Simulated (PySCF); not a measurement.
A calculated (r2SCAN, PySCF 2.14, cc-pVDZ-X2C, scalar relativity by spin-free X2C-1e) atom or ion has these occupied shells.

```tsv
shell	electrons	orbital energy (eV)	rms radius, mean of both spins (bohr)
1s α	1	-121676.4	0.0148
1s β	1	-121676.4	0.0148
2s α	1	-22968.4	0.0599
2s β	1	-22968.4	0.0599
2p α	3	-19121.5	0.0568
2p β	3	-19121.5	0.0568
3s α	1	-5860.1	0.153
3s β	1	-5859.3	0.153
3p α	3	-4788.1	0.158
3p β	3	-4787.2	0.158
3d α	5	-3810.3	0.146
3d β	5	-3809.7	0.146
4s α	1	-1523.8	0.329
4s β	1	-1523.4	0.329
4p α	3	-1170.0	0.354
4p β	3	-1169.7	0.354
4d α	5	-800.60	0.371
4d β	5	-800.24	0.371
4f α	7	-424.40	0.368
4f β	7	-423.70	0.368
5s α	1	-346.04	0.679
5s β	1	-343.64	0.679
5p α	3	-235.48	0.762
5p β	3	-232.17	0.762
5d α	5	-114.91	0.901
5d β	5	-110.66	0.901
6s α	1	-57.034	1.52
6s β	1	-53.240	1.52
6p α	3	-30.385	1.88
6p β	3	-27.621	1.88
7s α	1	-9.379	4.03
5f α	6	-9.238	1.55
```

Name the element and its charge.

Pu⁺ (plutonium, charge +1), in [Rn] 5f6 7s1, high-spin 8F determinant.
